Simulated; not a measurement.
All-electron atom: Th LIX in [Ar] 3d10 4s2 4p2. Method: Dirac Kohn-Sham, PBE, spin-unpolarised, spherical densities, point nucleus; open shells are shared between the two j in proportion to 2j + 1; computed with a radial shooting solver on a logarithmic mesh with Libxc functionals.

Normalised radial functions P(r) = r R(r) (large component), r in bohr:

```
   r/bohr * 3d5/2, o 4p1/2 (the largest magnitude, 2.76, reaches the edge; | marks zero, & curves that meet)
 0.001277                             *o
  0.00144                             *o
 0.001624                             *o
 0.001831                             *o
 0.002048                             *o
 0.002309                             *o
 0.002603                             *o
 0.002935                             * o
 0.003309                             * o
 0.003731                             * o
 0.004207                             * o
 0.004705                             *  o
 0.005305                             *  o
 0.005981                             *  o
 0.006744                             *   o
 0.007604                             *   o
 0.008573                             *    o
 0.009666                             *    o
  0.01081                             *     o
  0.01219                             |*     o
  0.01374                             |*     o
   0.0155                             |*      o
  0.01747                             |*       o
   0.0197                             | *      o
  0.02221                             |  *     o
  0.02484                             |  *      o
  0.02801                             |   *    o
  0.03158                             |    *   o
  0.03561                             |      *o
  0.04015                             |     o  *
  0.04527                             |   o      *
  0.05104                             | o          *
  0.05709                            o|              *
  0.06437                         o   |                 *
  0.07258                     o       |                    *
  0.08183                  o          |                      *
  0.09226                o            |                        *
    0.104               o             |                          *
   0.1173                o            |                          *
   0.1312                   o         |                          *
   0.1479                        o    |                        *
   0.1668                             o                     *
    0.188                             |      o           *
    0.212                             |            o *
    0.239                             |           *     o
   0.2695                             |       *            o
   0.3015                             |    *               o
   0.3399                             |  *               o
   0.3832                             | *             o
   0.4321                             |*         o
   0.4872                             *      o
   0.5493                             *   o
   0.6193                             * o
   0.6927                             *o
    0.781                             &
   0.8806                             &
   0.9929                             &
```

3d5/2: eigenvalue -6499.1 eV, 0 radial nodes, <r> = 0.140 bohr, 90 % of the charge inside 0.215 bohr. 4p1/2: eigenvalue -3922.9 eV, 2 radial nodes at r = 0.0547, 0.165 bohr, <r> = 0.291 bohr, 90 % of the charge inside 0.417 bohr.

Time and hardware: the run behind this took 0.09 s of wall time on one thread (processor not recorded).
